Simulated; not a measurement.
Reactions of `[CH2]1[CH2][AlH]1`.

Isolated molecules relaxed with PBE0-D4/def2-TZVP; ΔE leaves out vibrations. CCSD(T)/CBS is the MP2 limit (def2-TZVPP, def2-QZVPP) plus CCSD(T) − MP2 in def2-TZVPP, frozen cores. This one scheme is used for every species, atoms too. Functionals use def2-TZVPP. Open shells (•) are unrestricted, without spin–orbit coupling. Spin–orbit coupling would lower the free atoms: a little for Al, C. def2 core potentials past Kr. Bonds to I are less sure, by a few kJ/mol each and by 10 to 20 or more in all where they break to atoms, as the def2 sets lack core-valence functions. Each species was taken in one conformer, which may not be the lowest. Close contacts that the SMILES don't draw, and that count in the energies: Al···I 2.87 Å in `I[CH2][Al]1[CH2][CH2]1`.

```tsv
reaction	PBE0-D4 (kJ/mol)	PBE-D4 (kJ/mol)	CCSD/CBS(def2) (kJ/mol)	CCSD(T)/CBS(def2) (kJ/mol)
`[CH2]1[CH2][AlH]1` + `FC(I)CI` → `I[CH2][Al]1[CH2][CH2]1` + `FCI`	-36	-36	-35	-37
`[CH2]1[CH2][AlH]1` + `CCN` → `[CH3][Al]1[CH2][CH2]1` + CH₃NH₂	-38	-39	-37	-38
`[CH2]1[CH2][AlH]1` → Al• + 2 C• + 5 H•	2718	2749	2671	2707
`[CH2]1[CH2][AlH]1` → `C=[CH][AlH2]`	-61	-60	-81	-79
```

Largest T1 diagnostic: 0.018, for Al•.

Wall times of runs on species here (5 to 11 atoms): PBE-D4/def2-TZVPP single point (8 runs), 0.75 to 3.8 s each; PBE0-D4/def2-TZVP vibrational analysis (7 runs), 12 s to 3.5 min each. They ran on 2 to 4 threads of Arm Neoverse V1 or Arm Neoverse V2 (where recorded). Some hosts were shared with other jobs. The program was a development build.
